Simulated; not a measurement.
Values are calculated unless marked as measured or tabulated.
No40+, configuration [Kr] 4d10 4f14 5s2.

Level of theory: scalar-relativistic Kohn-Sham, PBE, spin-unpolarised, spherical densities, point nucleus (a radial shooting solver on a logarithmic mesh with Libxc functionals).

Energy parts (hartree):
part                       energy
total                 -35770.8344
kinetic                44709.7284
electron-nucleus      -89585.9581
Hartree                 9620.0737
exchange-correlation    -514.6784

Orbitals (lengths in bohr, moments of r in powers of bohr):
| orbital | occ. | eigenvalue (hartree) | <r^4> |
|---|---|---|---|
| 1s | 2 | -5582.713 | 1.093e-07 |
| 2s | 2 | -1129.522 | 0.00001415 |
| 2p | 6 | -906.7823 | 0.00001470 |
| 3s | 2 | -331.4319 | 0.0004955 |
| 3p | 6 | -271.0045 | 0.0006509 |
| 3d | 10 | -227.6651 | 0.0005088 |
| 4s | 2 | -124.4546 | 0.009152 |
| 4p | 6 | -104.5325 | 0.01326 |
| 4d | 10 | -87.82416 | 0.01550 |
| 4f | 14 | -71.42388 | 0.01383 |
| 5s | 2 | -62.05834 | 0.1052 |

The highest occupied level is 5s at -1688.7 eV. The density falls to 0.001 e/bohr^3 at r = 1.10 bohr. For comparison, the ionisation energy in NIST's Atomic Spectra Database is 1680 eV (theoretical). In exact Kohn-Sham theory the highest level is minus the ionisation energy, but local and semilocal functionals leave it too shallow, through self-interaction and a potential that decays too fast; potentials with the right tail come closer. Summed over all electrons, <r^2> = 3.951 bohr^2, which gives a Langevin (diamagnetic) susceptibility term of -3.13 x 10^-6 cm^3/mol.

Beside tabulated values, note that scalar-relativistic runs lack spin-orbit coupling.

Time and hardware: the calculation behind this needed 0.13 s (wall time) on one thread (processor not recorded).
